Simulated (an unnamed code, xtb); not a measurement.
One start, two levels: C2H6GaN (intended: SMILES C=[C](N)[GaH2]), positions of C1 and N3 exchanged.

```xyz
10

C      0.8187    -1.1679     0.7747
C     -0.0158    -0.1956     0.2099
N     -1.2293     0.1170     0.5792
Ga     0.7609     0.8887    -1.4151
H     -1.8536     0.8704     0.1285
H     -1.6536    -0.4237     1.4111
H      1.5845    -0.9210     1.4500
H      0.7210    -2.1855     0.5526
H     -0.2748     0.6912    -2.6529
H      1.1420     2.3264    -1.0381
```
Charge 0, spin multiplicity 1.

With GFN2-xTB as run in xtb 6.7.1 the first stationary point (minimum) lies 312.5 kJ/mol below the start; it is the intended molecule with like atoms exchanged; point group C1.

### Question
What does PBE0/def2-TZVP, restricted (unnamed code) give from the same start?

### Answer
The same connectivity: the first stationary point (minimum) lies 302.7 kJ/mol below the start; it is the intended molecule with like atoms exchanged; point group C1.
Distances (Å): C1–C2 1.345, C1–H7 1.082, C1–H8 1.090, C2–N3 1.381, C2–Ga4 1.960, N3–H5 1.005, N3–H6 1.009, Ga4–H9 1.575, Ga4–H10 1.566; angles (°): C2–C1–H7 120.8, C2–C1–H8 122.5, H7–C1–H8 116.8, C1–C2–N3 123.3, C1–C2–Ga4 116.5, N3–C2–Ga4 120.1, C2–N3–H5 117.5, C2–N3–H6 117.3, H5–N3–H6 113.5, C2–Ga4–H9 119.8, C2–Ga4–H10 118.1, H9–Ga4–H10 122.1. The multiplicity was held at 1; other spin states were not compared, and one may lie lower. Bonds are judged by distance (1.2 times the sum of covalent radii, 1.32 for bridging hydrogen, 1.5 where pieces are held stiffly; atoms across a flat four-ring of two O, N, S or halogen bridges, and doubly bridged s-block atoms, are not joined).
